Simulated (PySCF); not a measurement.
## Correlation energy of At²⁺ (astatine, charge +2)

[Xe] 4f14 5d10 6s2 6p2 6d1, one real determinant (an excited configuration). Calculation: PySCF 2.14, in x2c-TZVPPall with one added diffuse shell each of s, p, d, f type (12s8p7d4f, 99 functions); scalar relativity by spin-free X2C-1e. Frozen: [Xe] 4f14 5d10; 5 electrons correlated.

```csv
level,correlation energy (mhartree)
CCSD,-68.60
(T),-19.32
CCSD(T),-87.92
```

Diagnostics: T1 = 0.050, D1 = 0.1545, largest double amplitude 0.565.

The real determinant used has ⟨L²⟩ near 8 against 12 for a pure F term, so it mixes terms. Spin-orbit coupling is strong in this species (close to jj coupling), so the high-spin LS determinant is a model state, not a physical level. The outer electron is Rydberg-like, and this basis confines it to a smaller radius and binds it less than a complete one would. T1 exceeds 0.03, a sign that the reference determinant is poor. A double-excitation amplitude exceeds 0.15, a sign of near-degeneracy.

Cost of the coupled-cluster step: roughly 12 core-seconds, for 5 correlated electrons.

The reference is one real determinant that mixes LS terms of this configuration.

Spin-orbit coupling is strong in this species, so the high-spin LS determinant is a model state.
